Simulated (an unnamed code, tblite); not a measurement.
Cost and result up the ladder for La(3-CNacac)3 (C18H18LaN3O6) (46 atoms). Total charge 0; singlet. Geometry: PBE-D4/def2-SVP.

```xyz
46

La    0.0033   -0.0003    0.0041
O     1.8514   -1.3785    0.7564
C     2.7164   -2.1922    0.3000
C     3.6969   -2.8010    1.2717
C     2.7999   -2.5524   -1.0898
C     3.8128   -3.4762   -1.4861
N     4.6481   -4.2369   -1.8159
C     1.9205   -2.0341   -2.1029
C     2.1041   -2.4875   -3.5302
O     0.9862   -1.2066   -1.8559
H     3.6220   -3.9079    1.2603
H     4.7394   -2.5618    0.9770
H     3.4969   -2.4217    2.2896
H     2.0097   -3.5903   -3.6058
H     1.3518   -2.0001   -4.1754
H     3.1249   -2.2421   -3.8892
O     0.4864    1.6982    1.6667
C     0.7729    2.9349    1.7498
C     0.9804    3.5222    3.1240
C     0.9067    3.7894    0.6008
C     1.2316    5.1621    0.8168
N     1.4982    6.2948    0.9927
C     0.7322    3.3385   -0.7537
C     0.9005    4.3284   -1.8798
O     0.4412    2.1371   -1.0546
H     1.9975    3.9562    3.2135
H     0.2739    4.3588    3.3028
H     0.8380    2.7387    3.8894
H     1.9153    4.7762   -1.8586
H     0.7322    3.8234   -2.8476
H     0.1904    5.1733   -1.7664
O    -1.5463   -1.1271    1.4912
C    -2.7658   -1.4852    1.5479
C    -3.2345   -2.2060    2.7878
C    -3.7074   -1.2374    0.4896
C    -5.0508   -1.6861    0.6648
N    -6.1587   -2.0566    0.8065
C    -3.3719   -0.5624   -0.7352
C    -4.4473   -0.3561   -1.7731
O    -2.2053   -0.1235   -0.9903
H    -4.0637   -1.6505    3.2724
H    -3.6448   -3.2037    2.5288
H    -2.3932   -2.3167    3.4948
H    -5.2931    0.2239   -1.3502
H    -4.0260    0.1744   -2.6454
H    -4.8729   -1.3296   -2.0929
```

The unnamed code on 2 threads of AMD EPYC 7R13 on a shared host and a share (18 GiB) of an NVIDIA H100 80GB HBM3; xTB runs through tblite. Times are rough, summed over both states, and most runs start from the orbitals of an earlier one. r2SCAN0-D4/def2-TZVP serves as the yardstick here, not as an exact answer. The other state is a doublet.

In the def2 sets La takes a core potential; there is no spin–orbit coupling. The xTB rows come from tblite. Single mean-field runs in def2-TZVP are fitted with def2-universal-jkfit.

Raw xTB energies of ions are shifted by several eV.

| level | functions | vertical IE (eV) | difference from r2SCAN0-D4/def2-TZVP (eV) |
| --- | --- | --- | --- |
| GFN2-xTB | 135 | 12.62 | 4.19 |
| GFN1-xTB | 153 | 13.18 | 4.75 |
| r2SCAN0-D4/def2-TZVP (with forces) | 985 | 8.43 | 0.00 |
| PBE-D4/def2-TZVP | 985 | 7.83 | -0.60 |
| PBE0-D4/def2-TZVP | 985 | 8.35 | -0.08 |

(1) Estimate how long each takes.

## Answers

(1) PBE-D4/def2-TZVP 23 s; PBE0-D4/def2-TZVP 27 s; r2SCAN0-D4/def2-TZVP (with forces) 35 s. On shared hardware such times vary by a factor of up to 3.
